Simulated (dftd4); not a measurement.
BCl$_{3}$, charge +1, doublet, at a GFN2-xTB geometry (a state made from the parent by changing its charge; the spin is typed, not shown lowest).

dftd4 was given this input:
```
$ dftd4 mol.xyz --func pbe0 --charge 1 --json dftd4.json --noedisp --property

# file mol.xyz
4

B      0.00336297     0.01139026     0.00718164
Cl     1.66375238    -0.23544451    -0.40830039
Cl    -0.64768487    -0.71520269     1.43499293
Cl    -1.01705661     0.94729713    -1.02880479
```

Q: What is the computed dispersion energy (D4 for pbe0 (dftd4))?

A: -2.39 kcal/mol

Q: Give the partial charges in atom order at the level D4 for pbe0.

A: B1 0.33, Cl2 0.22, Cl3 0.22, Cl4 0.22
